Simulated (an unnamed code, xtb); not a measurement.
PBE against CCSD(T) for CdH2, multiplicity 1. Each level is taken at its own relaxed geometries (xtb for GFN1-xTB; the unnamed code for the rest; where no basis is named, def2-TZVP with def2 ECPs; no orbitals frozen; DFT functionals carry a dispersion term only where D3 is named).

The structure compared is the lowest at CCSD(T) among those that both levels reach and that pass the checks made (modes over 15 cm⁻¹, clear bonding, no singlet with degenerate open orbitals and, where defined, T1 under 0.022 for singlets or 0.03 for open shells and <S²> within 0.1 of the pure value). Its geometry at CCSD(T):

```xyz
3

Cd     0.0000     0.0000     0.0000
H      1.6668     0.0000     0.0000
H     -1.6668     0.0000     0.0000
```
Charge 0, spin multiplicity 1.

```
quantity                               GFN1-xTB     HF  PBE    MP2  CCSD(T)
-------------------------------------  --------  -----  ---  -----  -------
mean Cd–H bond (Å)                        1.643  1.709  ___  1.645    1.667
highest mode (cm⁻¹)                        1712   1793  ___   1933     1834
harmonic zero-point energy (kcal/mol)      5.95   6.83  ___   7.22     6.87
```

### Question
Estimate the withheld PBE values from the levels shown.

### Answer

- mean Cd–H bond (Å), PBE: 1.682
- highest mode (cm⁻¹), PBE: 1782
- harmonic zero-point energy (kcal/mol), PBE: 6.90

PBE − CCSD(T): mean Cd–H bond (Å) +0.016; highest mode (cm⁻¹) -52; harmonic zero-point energy (kcal/mol) +0.03.

The ab initio and DFT runs are restricted. Only some starts were tried; other isomers or loose complexes may lie lower. Modes are matched by rank, not by symmetry. 

CCSD(T) is a level with limits of its own, so these are differences from it and not errors. Differences are taken before rounding.
Like structures have the same bonds, angles within 12° and torsions within 30°; open shells and d-metal species must also agree within 0.045 Å and 12 % in the top mode, and such a diatomic may not be both longer by over 0.015 Å and stiffer by over 3 % at one level, to screen out the grossest mismatches of electronic state.
CCSD(T): Frozen orbitals beyond the core potentials: 0.
Bonds are judged by distance (1.2 times the sum of covalent radii, 1.32 for bridging hydrogen, 1.5 where pieces are held stiffly; atoms across a flat four-ring of two O, N, S or halogen bridges, and doubly bridged s-block atoms, are not joined).
